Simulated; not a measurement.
A set of 12 reactions (isomerisation), with CCSD(T)/CBS values in kJ/mol:

```tsv
reaction	ΔE
`O[Si](O)O`• → `[O][SiH](O)O`•	110.0
`C1[CH2][GeH2][SiH2]1` → `C[SiH]1[CH2][GeH2]1`	13.8
`[GeH3][SiH]1CO1` → `[SiH3][GeH]1[CH2][O]1`	51.6
`C1COC1` → `CC(C)=O`	-130.0
`OBC=S` → `OB1CS1`	-78.3
`C[C@@H]1CCC[C@H](C)C1` → `C[C@@H]1CCCC[C@@H]1C`	10.5
`CC(C)[NH][Hf]([F])([F])[NH]C(C)C` → `CC[N](C)[Hf]([F])([F])[N](C)CC`	76.5
`CB[SiH2]S` → `B[SiH](C)S`	10.3
`[OH][Ge]1([F])[CH2][SiH2]1` → `F[C@H]1O[Si@H]1[GeH3]`	142.5
`CC/C=C/C(C)(C)C` → `CCC1CCCCC1`	-72.7
`O[SiH2][CH2][GeH2][OH]` → `C[SiH](O)[GeH2][OH]`	15.9
`CB[SiH2]SC` → `BC(C)[SiH2]S`	-30.3
```

Isolated molecules relaxed with PBE0-D4/def2-TZVP; ΔE leaves out vibrations. CCSD(T)/CBS is the MP2 limit (def2-TZVPP, def2-QZVPP) plus CCSD(T) − MP2 in def2-TZVPP, frozen cores. Functionals use def2-TZVPP. B3LYP here is the variant with VWN-RPA as its local correlation; programs differ in this. No spin–orbit coupling; open shells (•) take unrestricted orbitals. Elements past krypton have def2 core potentials. For Ge, Hf outer-core shells are correlated without core-valence functions, which leaves a few kJ/mol of doubt a bond. Scalar relativity is left out up to krypton. One conformer a species, not always the lowest. Close contacts that the SMILES don't draw, and that count in the energies: H···Hf 2.73 Å in `CC[N](C)[Hf]([F])([F])[N](C)CC`.

Q: Give the mean, mean absolute and largest difference (level minus CCSD(T)/CBS, kJ/mol) for: PBE-D4, r2SCAN-D4, ωB97X-V, ωB97M-V, r2SCAN, B3LYP, HF/def2-TZVPP, SCS-MP2/def2-TZVPP, CCSD/def2-TZVPP, CCSD(T)/def2-TZVPP, MP2/def2-QZVPP, SCS-MP2/def2-QZVPP, HF/CBS(def2), MP2/CBS(def2). (An estimate is asked.)

A: the program gave:
| level | mean | mean absolute | largest |
| --- | --- | --- | --- |
| PBE-D4 | -4.7 | 8.3 | -22.8 |
| r2SCAN-D4 | -4.8 | 7.2 | -22.5 |
| ωB97X-V | -3.4 | 7.8 | -16.1 |
| ωB97M-V | -2.7 | 5.0 | -14.3 |
| r2SCAN | -4.5 | 7.2 | -22.5 |
| B3LYP | -2.1 | 8.9 | -18.1 |
| HF/def2-TZVPP | -2.4 | 13.9 | -72.0 |
| SCS-MP2/def2-TZVPP | 0.6 | 2.7 | -6.1 |
| CCSD/def2-TZVPP | -0.7 | 3.4 | -15.1 |
| CCSD(T)/def2-TZVPP | -0.8 | 2.5 | -8.5 |
| MP2/def2-QZVPP | 1.5 | 6.4 | 28.5 |
| SCS-MP2/def2-QZVPP | 1.3 | 2.6 | 7.7 |
| HF/CBS(def2) | -2.2 | 14.0 | -70.1 |
| MP2/CBS(def2) | 1.8 | 6.9 | 31.5 |

The largest T1 diagnostic in the set is 0.016, for `OBC=S` (customary mark 0.02).

CCSD(T)/CBS is a level of theory with its own doubt, and the functionals carry their triple-zeta basis error, so these figures describe this set and don't rank the functionals.

Wall-clock times of runs on species here (7 to 27 atoms): PBE-D4/def2-TZVPP single point (24 runs), 1.4 to 15 s each on 2 to 11 threads, plus one NVIDIA H100 GPU for 8 of the runs; wB97X-V/def2-TZVPP single point (24 runs), 2.9 to 41 s each on 2 to 11 threads, plus one NVIDIA H100 GPU for 8 of the runs; MP2/def2-QZVPP single point (24 runs), 5.5 to 70 s each on 2 to 11 threads, plus one NVIDIA H100 GPU for 8 of the runs; PBE0-D4/def2-TZVP vibrational analysis (11 runs), 60 s to 5.8 min each on 2 to 4 threads. They ran on various AMD EPYC, Arm Neoverse and Intel Xeon processors (where recorded). Some hosts and some GPUs were shared, and the program was a development build.
